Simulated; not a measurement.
Consider the ligand exchange at a Ge–C bond: `C[CH](C)[GeH3]` + `CCN` → `CC[NH][GeH3]` + propane.

Calculated with an electronic-structure code (gas phase, PBE0-D4/def2-TZVP geometries, no zero-point term in ΔE). CCSD(T)/CBS is the MP2 limit (def2-TZVPP, def2-QZVPP) plus CCSD(T) − MP2 in def2-TZVPP, frozen cores. DFT in def2-TZVPP. B3LYP here is the variant with VWN-RPA as its local correlation; programs differ in this. HSE06 is defined as in plane-wave codes. For Ge outer-core shells are correlated without core-valence functions, which leaves a few kJ/mol of doubt a bond. Scalar relativity is left out up to krypton. Each species was taken in one conformer, which may not be the lowest.

| level | ΔE (kcal/mol) | difference from CCSD(T)/CBS |
| --- | --- | --- |
| LDA (SPW92) | -3.6 | 0.7 |
| PBE-D4 | -4.0 | 0.3 |
| revPBE-D4 | -4.1 | 0.2 |
| BLYP-D4 | -5.2 | -0.9 |
| r2SCAN-D4 | -4.9 | -0.6 |
| B97M-V | -5.8 | -1.5 |
| PBE0-D4 | -4.4 | -0.1 |
| B3LYP-D4 | -5.5 | -1.2 |
| HSE06-D4 | -4.4 | -0.1 |
| BHLYP-D4 | -6.1 | -1.8 |
| CAM-B3LYP-D4 | -5.9 | -1.6 |
| ωB97X-V | -5.3 | -1.0 |
| ωB97M-V | -4.8 | -0.5 |
| B2PLYP | -6.0 | -1.7 |
| PBE-QIDH | -5.0 | -0.7 |
| PBE | -4.5 | -0.2 |
| revPBE | -4.9 | -0.6 |
| r2SCAN | -5.0 | -0.7 |
| PBE0 | -4.8 | -0.5 |
| B3LYP | -6.2 | -1.9 |
| r2SCANh | -5.1 | -0.8 |
| r2SCAN0 | -5.2 | -0.9 |
| HSE06 | -4.8 | -0.5 |
| BHLYP | -6.9 | -2.6 |
| CAM-B3LYP | -6.4 | -2.1 |
| LC-ωPBE | -5.2 | -0.9 |
| MP2/def2-SVP | -6.5 | -2.2 |
| CCSD/def2-SVP | -6.8 | -2.5 |
| CCSD(T)/def2-SVP | -6.5 | -2.2 |
| HF/def2-TZVPP | -8.5 | -4.2 |
| MP2/def2-TZVPP | -4.8 | -0.5 |
| SCS-MP2/def2-TZVPP | -5.8 | -1.5 |
| CCSD/def2-TZVPP | -5.2 | -0.9 |
| CCSD(T)/def2-TZVPP | -4.9 | -0.6 |
| HF/def2-QZVPP | -8.7 | -4.4 |
| MP2/def2-QZVPP | -4.6 | -0.3 |
| SCS-MP2/def2-QZVPP | -5.6 | -1.3 |
| HF/CBS(def2) | -8.8 | -4.5 |
| MP2/CBS(def2) | -4.3 | 0.0 |
| CCSD/CBS(def2) | -4.7 | -0.4 |
| CCSD(T)/CBS | -4.3 | 0 |

Problem. What do rigid-rotor, harmonic-oscillator terms from PBE0-D4/def2-TZVP frequencies (298.15 K, 1 bar) make of the CCSD(T)/CBS value? (Best estimate.)

Solution. The program gave: ΔZPE = -0.1 kcal/mol, ΔH = -4.4 kcal/mol, ΔS = -2 J/(mol·K), ΔG = -4.3 kcal/mol.

Largest T1 diagnostic among the species: 0.010.

The D4 term adds +0.8 kcal/mol with B3LYP and +0.4 kcal/mol with PBE0; it sums over pairs of atoms, weighted by their polarisabilities, and B3LYP, whose exchange is more repulsive, gets the larger term. In def2-TZVPP, CCSD(T) changes the Hartree–Fock value by +3.6 kcal/mol (the triples alone add +0.4 kcal/mol) and MP2 changes it by +3.7 kcal/mol. Leaving LDA and LC-ωPBE aside and taking each functional with its dispersion term where it has one, the values spread over 2.1 kcal/mol, from BHLYP-D4 to PBE-D4. LDA lies +0.9 kcal/mol from PBE without D4.

CCSD(T)/CBS has its own doubt, a few kJ/mol and more with outer-core shells, so smaller differences from it don't rank the levels.

Wall times of runs on species here (10 to 14 atoms): CCSD(T)/def2-SVP single point (4 runs), 1.2 to 29 s each on 2 threads, plus one NVIDIA H100 GPU for one of the runs; PBE0-D4/def2-TZVPP single point (4 runs), 1.2 to 10 s each on 2 threads; CAM-B3LYP-D4/def2-TZVPP single point (4 runs), 1.4 to 13 s each on 2 threads; MP2/def2-QZVPP single point (4 runs), 6.5 to 22 s each on 2 threads, plus one NVIDIA H100 GPU for 2 of the runs; CCSD(T)/def2-TZVPP single point (4 runs), 6 to 55 s each on 2 threads, plus one NVIDIA H100 GPU for 2 of the runs; PBE0-D4/def2-TZVP vibrational analysis (4 runs), 47 s to 12 min each on 2 threads, plus one NVIDIA H100 GPU for one of the runs. The processor was AMD EPYC 7R13 (where recorded). Some hosts and some GPUs were shared, so the times are rough. The program was a development build.
